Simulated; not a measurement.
Isolated molecules relaxed with PBE0-D4/def2-TZVP; ΔE leaves out vibrations. CCSD(T)/CBS is the MP2 limit (def2-TZVPP, def2-QZVPP) plus CCSD(T) − MP2 in def2-TZVPP, frozen cores. This one scheme is used for every species. Functionals use def2-TZVPP. For Ge outer-core shells are correlated without core-valence functions, which leaves a few kJ/mol of doubt a bond. Scalar relativity is left out up to krypton. One conformer a species, not always the lowest.

`N#[C][Ge]([Cl])([Cl])[Cl]` + NH₃ → `[NH2][Ge]([Cl])([Cl])[Cl]` + `C#N`  (ligand exchange at a Ge–C bond)

```
        level  ΔE (kJ/mol)
      LC-ωPBE        -23.7
HF/def2-QZVPP        -27.1
```

Question: What does CCSD(T)/CBS give? (Best estimate.)

Answer: Computed: -22.8 kJ/mol. The listed levels differ from it by -0.9, -4.3 kJ/mol.

Largest T1 diagnostic among the species: 0.014.

From BLYP to BHLYP (50 % exact exchange), in def2-TZVPP and without D4, ΔE moves by −5.3 kJ/mol. Leaving LDA and LC-ωPBE aside and taking each functional with its dispersion term where it has one, the values, not all of them listed here, spread over 6.0 kJ/mol, from CAM-B3LYP-D4 to PBE-D4. LDA lies −6.8 kJ/mol from PBE without D4.

CCSD(T)/CBS has its own doubt, a few kJ/mol and more with outer-core shells, so smaller differences from it don't rank the levels.

Wall-clock times of runs on species here (3 to 7 atoms): LC-wPBE/def2-TZVPP single point (2 runs), 0.75 to 2.4 s each; CCSD(T)/def2-TZVPP single point (4 runs), 0.6 s to 2.5 min each. They ran on 2 to 4 threads of AMD EPYC 7R13 or Arm Neoverse V2 (where recorded). Some hosts were shared, and the program was a development build.
